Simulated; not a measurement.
Values are calculated unless marked as measured or tabulated.
Species: Xe+. Configuration: [Kr] 4d10 5s2 5p5.

Code: a radial shooting solver on a logarithmic mesh with Libxc functionals. Model: scalar-relativistic Kohn-Sham, TASK exchange with Perdew-Wang LDA correlation, spin-polarised, spherical densities, finite nucleus; open shells are filled with parallel spins first (spin-orbit coupling, left out, can overturn this in heavy ions); meta-GGA in the generalised Kohn-Sham scheme; Fermi nuclear charge, rms radius 4.7859 fm.

Energy parts (eV):
total: -202619.892
kinetic: 213038.375
electron-nucleus: -489888.201
Hartree: 79270.713
exchange-correlation: -5040.781

Orbitals (lengths in bohr, moments of r in powers of bohr; <r^-3> diverges for s and p1/2; r(max) is where P^2 peaks):
orbital	occ.	eigenvalue (eV)	<r^-3>	r(max)	<r^4>
1s up	1	-34444.16	-	0.01716	2.445e-06
1s down	1	-34444.10	-	0.01716	2.445e-06
2s up	1	-5392.796	-	0.09700	0.0004145
2s down	1	-5392.773	-	0.09700	0.0004145
2p up	3	-4838.776	6165	0.07782	0.0003003
2p down	3	-4838.726	6164	0.07782	0.0003003
3s up	1	-1119.202	-	0.2790	0.01756
3s down	1	-1119.160	-	0.2790	0.01756
3p up	3	-939.4523	1198	0.2729	0.01841
3p down	3	-939.4006	1198	0.2729	0.01841
3d up	5	-672.1815	164.2	0.2260	0.01591
3d down	5	-672.1295	164.2	0.2260	0.01590
4s up	1	-213.7885	-	0.6624	0.5045
4s down	1	-213.6839	-	0.6626	0.5043
4p up	3	-156.2823	238.7	0.6945	0.6867
4p down	3	-156.1770	238.7	0.6946	0.6851
4d up	5	-71.7316	25.40	0.7485	1.395
4d down	5	-71.5468	25.48	0.7485	1.378
5s up	1	-31.1426	-	1.626	22.16
5s down	1	-30.2929	-	1.625	22.54
5p up	3	-18.1577	28.35	1.873	43.40
5p down	2	-17.2199	28.31	1.872	44.80

The highest occupied level is 5p down at -17.220 eV. The density falls to 0.001 e/bohr^3 at r = 4.07 bohr. The electron density at the nucleus is 2.812e+05 e/bohr^3 (large components only). Summed over all electrons, <r^2> = 50.37 bohr^2, which gives a Langevin (diamagnetic) susceptibility term of -39.9 x 10^-6 cm^3/mol.

Run time: the run behind this took 0.25 s on one thread (processor not recorded).
